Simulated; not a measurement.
`C[N](C)[Zn][OH]` + `[SiH]O[SiH3]` → `C[N](C)[Zn][O][SiH3]` + `O[SiH]`  (redistribution)

Isolated molecules relaxed with PBE0-D4/def2-TZVP; ΔE leaves out vibrations. CCSD(T)/CBS is the MP2 limit (def2-TZVPP, def2-QZVPP) plus CCSD(T) − MP2 in def2-TZVPP, frozen cores. This one scheme is used for every species. Functionals use def2-TZVPP. HSE06 is defined as in plane-wave codes. Scalar relativity is left out up to krypton. One conformer a species, not always the lowest.

**Question.** Is it downhill or uphill in electronic energy at CCSD(T)/CBS, and by how much? (Best estimate.)

**Answer.** The program gave: Downhill: ΔE = -15.1 kJ/mol.

**Question.** What do these levels give: BLYP-D4, r2SCANh-D4, r2SCAN0-D4, HSE06, SCS-MP2/def2-TZVPP, MP2/def2-QZVPP? (Best estimate.)

**Answer.** The program gave: BLYP-D4 -7.7, r2SCANh-D4 -15.9, r2SCAN0-D4 -16.9, HSE06 -14.9, SCS-MP2/def2-TZVPP -16.2, MP2/def2-QZVPP -14.7 kJ/mol.

Largest T1 diagnostic among the species: 0.016.

Leaving LDA and LC-ωPBE aside and taking each functional with its dispersion term where it has one, the values, not all of them listed here, spread over 9.2 kJ/mol, from PBE-QIDH to BLYP-D4. From BLYP to BHLYP (50 % exact exchange), in def2-TZVPP and without D4, ΔE moves by −5.8 kJ/mol. At CCSD(T), def2-SVP lies −19.7 kJ/mol from the extrapolated value and def2-TZVPP −1.2 kJ/mol.

Wall times of runs on species here (4 to 15 atoms): CCSD(T)/def2-SVP single point (2 runs), 0.2 to 1.4 s each on 2 to 4 threads; PBE0-D4/def2-TZVP vibrational analysis (4 runs), 6 s to 3.8 min each on 2 to 4 threads, plus one NVIDIA H100 GPU for one of the runs. They ran on various AMD EPYC and Arm Neoverse processors (where recorded). Some hosts and some GPUs were shared with other jobs. The program was a development build.
